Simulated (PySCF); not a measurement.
A series of related molecules.

All values: PBE0/pcSseg-1 (PySCF) at GFN2-xTB geometries, gas phase, one conformer each.

(1) Rank by dipole moment, lowest first.
A. `C[C@@H]1C[P@@H]1=O`
B. `[CH2:1]=[CH:2][CH2:3][P@@:4]1(=[O:5])[CH2:6][C@H:7]1[CH3:8]` with C1–C2–C3–P4 116°, C2–C3–P4–O5 64°
C. `[CH3:1][C:2](=[O:3])[CH2:4][P@@:5]1(=[O:6])[CH2:7][C@H:8]1[CH3:9]` with C1–C2–C4–P5 -87°, C2–C4–P5–O6 68°

(2) Rank by HOMO energy, lowest first.
A. `CC(=O)C[P@@]1(=O)C[C@H]1C`
B. `C=CC[P@@]1(=O)C[C@H]1C`
C. `C[C@@H]1C[P@]1(=O)C(C)(C)C`

(3) Rank by HOMO–LUMO gap, lowest first.
A. `C[C@@H]1C[P@]1(=O)c1ccco1`
B. `CC(=O)C[P@@]1(=O)C[C@H]1C`
C. `CCC[P@@]1(=O)C[C@H]1C`
D. `C[C@@H]1C[P@]1(=O)C(C)(C)C`
E. `C[C@@H]1C[P@@]1(=O)c1ccoc1`
F. `C=CC[P@@]1(=O)C[C@H]1C`

Results:

(1) C (2.95 D), A (3.80 D), B (4.00 D).

(2) A (-7.12 eV), B (-6.89 eV), C (-6.71 eV).

(3) A (5.92 eV), B (6.24 eV), E (6.43 eV), F (6.73 eV), D (7.59 eV), C (7.71 eV).

All values together:

```csv
SMILES,change,formula,μ (D),HOMO (eV),LUMO (eV),lowest IAO charge (e),highest IAO charge (e),lowest Hirshfeld charge (e),highest Hirshfeld charge (e)
C[C@@H]1C[P@]1(=O)c1ccco1,parent,C7H9O2P,4.09,-6.72,-0.80,-0.887 (O),+1.478 (P),-0.389 (O),+0.395 (P)
CCC[P@@]1(=O)C[C@H]1C,2-furyl replaced by nPr,C6H13OP,4.00,-6.81,0.90,-0.898 (O),+1.442 (P),-0.393 (O),+0.408 (P)
C=CC[P@@]1(=O)C[C@H]1C,2-furyl replaced by allyl,C6H11OP,4.00,-6.89,-0.16,-0.893 (O),+1.457 (P),-0.396 (O),+0.407 (P)
CC(=O)C[P@@]1(=O)C[C@H]1C,2-furyl replaced by CH2COCH3,C6H11O2P,2.95,-7.12,-0.88,-0.891 (O),+1.454 (P),-0.382 (O),+0.411 (P)
C[C@@H]1C[P@]1(=O)C(C)(C)C,2-furyl replaced by tBu,C7H15OP,4.06,-6.71,0.88,-0.911 (O),+1.415 (P),-0.393 (O),+0.404 (P)
C[C@@H]1C[P@@H]1=O,2-furyl replaced by H,C3H7OP,3.80,-7.12,0.92,-0.882 (O),+1.338 (P),-0.386 (O),+0.391 (P)
C[C@@H]1C[P@@]1(=O)c1ccoc1,2-furyl replaced by 3-furyl,C7H9O2P,4.08,-6.82,-0.39,-0.892 (O),+1.480 (P),-0.388 (O),+0.403 (P)
```

Conformers: `[CH3:1][C@@H:2]1[CH2:3][P@:4]1(=[O:5])[c:6]1[cH:7][cH:8][cH:9][o:10]1` with C3–P4–C6–C7 158°; `[CH3:1][CH2:2][CH2:3][P@@:4]1(=[O:5])[CH2:6][C@H:7]1[CH3:8]` with C1–C2–C3–P4 62°, C2–C3–P4–O5 50°; `[CH2:1]=[CH:2][CH2:3][P@@:4]1(=[O:5])[CH2:6][C@H:7]1[CH3:8]` with C1–C2–C3–P4 116°, C2–C3–P4–O5 64°; `[CH3:1][C:2](=[O:3])[CH2:4][P@@:5]1(=[O:6])[CH2:7][C@H:8]1[CH3:9]` with C1–C2–C4–P5 -87°, C2–C4–P5–O6 68°; `[CH3:1][C@@H:2]1[CH2:3][P@@:4]1(=[O:5])[c:6]1[cH:7][cH:8][o:9][cH:10]1` with C3–P4–C6–C7 28°.

Task: Give the shifts from the parent, `C[C@@H]1C[P@]1(=O)c1ccco1`.

Result: 
| SMILES | change in μ (D) | change in HOMO (eV) | change in LUMO (eV) |
| --- | --- | --- | --- |
| CCC[P@@]1(=O)C[C@H]1C | -0.09 | -0.09 | +1.70 |
| C=CC[P@@]1(=O)C[C@H]1C | -0.09 | -0.17 | +0.64 |
| CC(=O)C[P@@]1(=O)C[C@H]1C | -1.14 | -0.40 | -0.08 |
| C[C@@H]1C[P@]1(=O)C(C)(C)C | -0.03 | +0.01 | +1.68 |
| C[C@@H]1C[P@@H]1=O | -0.29 | -0.40 | +1.72 |
| C[C@@H]1C[P@@]1(=O)c1ccoc1 | -0.01 | -0.10 | +0.41 |

Cost: 7 timed runs behind this (PBE0/pcSseg-1 NMR shielding; inputs of 12 to 24 atoms) needed 15 s to 2.9 min of wall time each (median 59 s), on one thread of Arm Neoverse V1 or Intel Xeon Platinum 8259CL (where recorded). Some hosts were shared with other jobs, which can slow a run.
